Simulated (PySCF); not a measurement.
C₅H₅O₂ (doublet state).
Structure used (GFN2-xTB), in Å, numbered top down from 1:
```
atom  x, y, z in Å
C1     2.8361    0.8394    0.3339
C2     2.0327   -0.0451    0.1116
C3     1.1196   -1.0298   -0.1321
C4    -0.3017   -0.8495    0.0807
O5    -1.1364   -1.7092   -0.1099
O6    -0.6022    0.3932    0.5176
C7    -1.9738    0.6458    0.7625
H8     3.5332    1.5999    0.5256
H9     1.4443   -1.9940   -0.4909
H10   -2.3113    0.0919    1.6421
H11   -2.5788    0.3409   -0.0947
H12   -2.0605    1.7159    0.9340
```

The hyperfine couplings belong to this conformer and change with its torsions.

Identity: `[CH]=C=CC(=O)OC` [radical].

Computed with UKS B3LYP, pcH-1 on C H O, non-relativistic, mean-field spin-orbit, GIAO in PySCF. One conformer (not necessarily the lowest) at the GFN2-xTB geometry, without solvent, vibrations or thermal averaging. The geometry wasn't refined by DFT: couplings that depend on bond lengths, twists or pyramidal angles can differ widely from those at the functional's own minimum. No stability test was run, so a lower SCF solution isn't excluded.

Question: Where do the isotropic ENDOR lines of H9, H8 and H10/H11/H12 fall at 343.2 mT, to first order?

Answer: For S = 1/2 in fast tumbling each set of equivalent nuclei gives two lines, ν± = |νn ± a/2| to first order, with νn = g_N μN B/h and μN/h = 7.62259 MHz/T.

```csv
nuclei,isotope,g_N,νn (MHz),a_iso (MHz),lower line (MHz),upper line (MHz)
H9,1H,5.5857,14.61,-47.83,9.30,38.53
H8,1H,5.5857,14.61,-39.59,5.18,34.41
H10/H11/H12,1H,5.5857,14.61,3.52,12.85,16.37
```

Question: Which pairs are centred on the nuclear Larmor frequency, and which on half the coupling?

Answer: Centred on νn, since |a| < 2νn: H10/H11/H12. Centred on |a|/2 and split by 2νn: H9 and H8.

Question: At what field would the lower line of H8 fall to zero frequency?

Answer: Where νn = |a|/2, that is B = 19.80 MHz/(5.5857 × 7.62259 MHz/T) = 465 mT, as far as first order holds there.

Means are taken over nuclei equivalent by connectivity, which assumes that they swap fast. The three 1H nuclei of mean +3.5 MHz run from 0.2 to 6.3 MHz in the frozen geometry.

The run took 42 s on Arm Neoverse V2, one thread (shared host).

The SMILES draws the unpaired electron on C1; the largest computed Mulliken spin population is on C3 (0.68 against 0.52).
